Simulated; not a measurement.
Ionisation ladder of tungsten, from W66+ to W73+. Each ion is in the ground configuration listed by NIST, and IE = E(next ion) - E(this ion), with E = 0 for the bare nucleus. Method: Dirac Kohn-Sham, relativistic LDA (MacDonald-Vosko exchange, VWN5 correlation), spin-unpolarised, spherical densities, finite nucleus; open shells fill j = l - 1/2 first; Fermi nuclear charge, rms radius 5.3658 fm; computed with a radial shooting solver on a logarithmic mesh with Libxc functionals.

species  configuration  IE, Delta-SCF (eV)  -e(HOMO) (eV)   HOMO  <r> HOMO (bohr)  IE, NIST (eV)       kind  error (eV)
W66+      [He] 2s2 2p4             16273.4        16103.4  2p3/2           0.0694          16252  semi-emp.       +21.4
W67+      [He] 2s2 2p3             16614.2        16443.6  2p3/2           0.0690          16588  semi-emp.       +26.2
W68+      [He] 2s2 2p2             18439.4        18247.1  2p1/2           0.0613          18476  semi-emp.       -36.6
W69+      [He] 2s2 2p1             18823.4        18631.6  2p1/2           0.0609          18872  semi-emp.       -48.6
W70+          [He] 2s2             19355.6        19202.8  2s1/2           0.0738          19362  semi-emp.        -6.4
W71+          [He] 2s1             19646.5        19506.4  2s1/2           0.0735        19686.7     theory       -40.3
W72+              [He]               79198          78501  1s1/2           0.0183        79181.9     theory       +16.1
W73+               1s1               80538          79891  1s1/2           0.0182        80755.9     theory      -217.6

Reference values: NIST Atomic Spectra Database (exp. = measured, semi-emp. = semi-empirical, theory = theoretical value adopted there). The ionisation energy per charge of the ion left behind rises most, in proportion, at W72+ ([He]), from 272.87 to 1084.9 eV. Against the entries that are not theoretical the mean signed error is 0.0 % and the largest -0.3 %. Spin polarisation and multiplet splitting are left out, so open shells lie too high by an amount that depends on their filling.

Beside tabulated values, note that spin-unpolarised runs miss the spin-polarisation part of the exchange energy of open shells.

Time and hardware: 8 timed runs behind this took 0.01 to 0.04 s of wall time each (median 0.03 s), on one thread (processor not recorded).
